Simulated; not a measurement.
Reaction (formal exchange of groups at a B–Al bond): `C[B](C)[AlH2]` + BH₃ → `BB(C)C` + `[AlH3]`

Program: an electronic-structure code. Geometries: PBE0-D4/def2-TZVP. ΔE: electronic, gas phase. CCSD(T)/CBS is the MP2 limit (def2-TZVPP, def2-QZVPP) plus CCSD(T) − MP2 in def2-TZVPP, frozen cores. This one scheme is used for every species. Functionals use def2-TZVPP. B3LYP here is the variant with VWN-RPA as its local correlation; programs differ in this. HSE06 is defined as in plane-wave codes.

```tsv
level	ΔE (kJ/mol)	difference from CCSD(T)/CBS
LDA (SPW92)	-39.0	-10.8
PBE-D4	-32.5	-4.3
revPBE-D4	-32.5	-4.3
B97M-V	-51.5	-23.3
PBE0-D4	-31.1	-2.9
B3LYP-D4	-32.6	-4.4
r2SCANh-D4	-34.6	-6.4
r2SCAN0-D4	-33.5	-5.3
HSE06-D4	-31.0	-2.8
BHLYP-D4	-31.0	-2.8
CAM-B3LYP-D4	-34.5	-6.3
ωB97X-V	-32.1	-3.9
ωB97M-V	-32.6	-4.4
B2PLYP	-31.5	-3.3
PBE-QIDH	-29.9	-1.7
PBE	-33.1	-4.9
revPBE	-31.4	-3.2
BLYP	-34.3	-6.1
r2SCAN	-35.7	-7.5
PBE0	-31.8	-3.6
B3LYP	-33.7	-5.5
r2SCANh	-34.9	-6.7
r2SCAN0	-33.8	-5.6
HSE06	-31.7	-3.5
CAM-B3LYP	-35.4	-7.2
LC-ωPBE	-33.4	-5.2
RPA@PBE/def2-TZVPP	-23.6	4.6
HF/def2-SVP	-29.7	-1.5
MP2/def2-SVP	-29.8	-1.6
HF/def2-TZVPP	-29.9	-1.7
MP2/def2-TZVPP	-28.4	-0.2
SCS-MP2/def2-TZVPP	-27.5	0.7
CCSD/def2-TZVPP	-28.4	-0.2
CCSD(T)/def2-TZVPP	-27.6	0.6
HF/def2-QZVPP	-30.2	-2.0
MP2/def2-QZVPP	-28.9	-0.7
SCS-MP2/def2-QZVPP	-28.1	0.1
HF/CBS(def2)	-30.2	-2.0
MP2/CBS(def2)	-29.1	-0.9
CCSD/CBS(def2)	-29.0	-0.8
CCSD(T)/CBS	-28.2	0
```

Largest T1 diagnostic among the species: 0.011.

Leaving LDA and LC-ωPBE aside and taking each functional with its dispersion term where it has one, the values spread over 21.6 kJ/mol, from B97M-V to PBE-QIDH. LDA lies −5.9 kJ/mol from PBE without D4.

CCSD(T)/CBS has its own doubt, a few kJ/mol and more with outer-core shells, so smaller differences from it don't rank the levels.

Wall-clock times of runs on species here (4 to 12 atoms): HSE06-D4/def2-TZVPP single point (2 runs), 0.4 to 0.45 s each; PBE-D4/def2-TZVPP single point (4 runs), 0.4 to 4 s each; r2SCAN0-D4/def2-TZVPP single point (4 runs), 0.7 to 8 s each; CCSD(T)/def2-QZVPP single point (2 runs), 4.6 to 4.9 s each; wB97M-V/def2-TZVPP single point (4 runs), 1.4 to 19 s each; CCSD(T)/def2-TZVPP single point (4 runs), 0.85 s to 9.5 min each. They ran on 2 threads of Arm Neoverse V1 or Arm Neoverse V2 (where recorded). Some hosts were shared, so the times are rough. The program was a development build.
